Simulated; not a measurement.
All-electron atom: V in [Ar] 3d3 4s2. Method: non-relativistic Kohn-Sham, TPSS, spin-unpolarised, spherical densities, point nucleus; meta-GGA in the generalised Kohn-Sham scheme; computed with a radial shooting solver on a logarithmic mesh with Libxc functionals.

Unscreened Slater integrals over Kohn-Sham orbitals (hartree).

| integral | value |
|---|---|
| F0(4s,4s) | 0.26752 |
| F0(4s,3d) | 0.33467 |
| G2(4s,3d) | 0.050438 |
| F0(4s,3p) | 0.34688 |
| G1(4s,3p) | 0.018585 |
| F0(4s,3s) | 0.34844 |
| G0(4s,3s) | 0.012980 |
| F0(3d,3d) | 0.65751 |
| F2(3d,3d) | 0.29347 |
| F4(3d,3d) | 0.18068 |
| F0(3d,3p) | 0.75379 |
| F2(3d,3p) | 0.34646 |
| G1(3d,3p) | 0.43028 |
| G3(3d,3p) | 0.25773 |
| F0(3d,3s) | 0.77294 |
| G2(3d,3s) | 0.32295 |
| F0(3p,3p) | 0.88742 |
| F2(3p,3p) | 0.44499 |
| F0(3p,3s) | 0.91388 |
| G1(3p,3s) | 0.60728 |
| F0(3s,3s) | 0.94302 |

Derived for the open shells (J is the average intra-shell exchange parameter used in DFT+U). 3d: Racah B = F2/49 - 5 F4/441 = 0.003941 hartree, C = 35 F4/441 = 0.01434 hartree, C/B = 3.64, F4/F2 = 0.616, J = (F2 + F4)/14 = 0.03387 hartree.

Cost: the calculation behind this took 0.07 s (wall time) on one thread of Arm Neoverse V2. The host was shared with other jobs.
